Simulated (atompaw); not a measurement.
# Building the PAW (atompaw) potential for Mg (Z = 12) (PBEsol, scalar-relativistic).

```json
{"Element": "Mg", "Generator": "atompaw 4.2.0.5", "Type": "PAW", "Functional": "PBEsol", "Relativity": "scalar-relativistic", "Frozen core": "[He]", "Valence charge": "10", "Reference configuration": "2s2 2p6 3s2 3p0", "Partial waves": "2s (bound): rc 0.90 bohr; 3s (bound): rc 1.05 bohr; 2p (bound): rc 0.95 bohr; 3p (bound, empty): rc 1.25 bohr", "Local potential": "troulliermartins scheme with l = 2 at 0.5 Ry, radius 0.90 bohr", "Core correction": "smooth core density matched at 0.75 bohr", "Augmentation charge": "besselshape compensation charge, radius 1.05 bohr; PAW radius 1.25 bohr; waves and projectors: custom rrkj vanderbiltortho"}
```

All-electron outer shells of the reference configuration (PBEsol, scalar-relativistic, ld1.x):

```
shell  level (eV)  outermost node (bohr)  outermost maximum (bohr)
   1s    -1256.64                      –                      0.09
   2s      -79.59                   0.18                      0.55
   2p      -46.55                      –                      0.48
   3s       -4.68                   0.90                      2.56
   3p       -1.30                   0.96                      3.50
```

**Question.** Does this generation succeed?

**Answer.** No. atompaw 4.2.0.5 stopped with "atompaw: The overlap operator has at least one negative eigenvalue!": the overlap operator built from these waves and projectors is not positive definite.

Time and hardware: the atompaw run behind this lasted 1.7 s of wall time on one thread (processor not recorded).
